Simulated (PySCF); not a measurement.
A geometry optimisation was started from the structure below. Bi(CH3)2, start shape: bent 90.

```xyz
9

Bi     0.0000     0.0000    -1.5470
C      1.5474     0.0000     0.0004
H      1.0781     0.0000     0.9842
H      2.1680    -0.8898    -0.1056
H      2.1680     0.8898    -0.1056
C     -1.5474     0.0000     0.0004
H     -2.5312     0.0000    -0.4688
H     -1.4414    -0.8898     0.6210
H     -1.4414     0.8898     0.6210
```
Charge 0, spin multiplicity 2.

### Question
Does this structure survive relaxation with B3LYP-D3(BJ)/def2-SVP with def2 ECPs, unrestricted, density fitting as run in PySCF, and what comes out?

### Answer
After 5 energy evaluations the energy has fallen by 0.194 eV and the intended bonds are there, in a shape that is bent, 93°. The end point (Cs): first-order saddle, 84i cm⁻¹. The lowest imaginary mode moves mainly H4, H5, H3. The symmetry of the start probably held the run here.
Displaced along the imaginary mode, the structure relaxes by a further 0.019 eV and now the bonds are those of the previous point, in a shape that is bent, 92° (now against before: another conformation, C–Bi–C–H torsions 59/60/179/180° against 0/60/120/180°). The end point (C2v): minimum.

Final geometry:
```xyz
9

Bi     0.0228     0.3864    -1.5630
C      1.6761     0.0804     0.0122
H      1.5196     0.7911     0.8366
H      1.6165    -0.9479     0.3975
H      2.6606     0.2508    -0.4455
C     -1.6219    -0.0993    -0.0243
H     -2.6096    -0.0222    -0.4998
H     -1.4681    -1.1209     0.3527
H     -1.5523     0.6140     0.8098
```

At the end point <S²> = 0.75. Spin–orbit coupling is left out, which matters for heavy atoms. Bonds are judged by distance (1.2 times the sum of covalent radii, 1.32 for bridging hydrogen, 1.5 where pieces are held stiffly; atoms across a flat four-ring of two O, N, S or halogen bridges, and doubly bridged s-block atoms, are not joined).
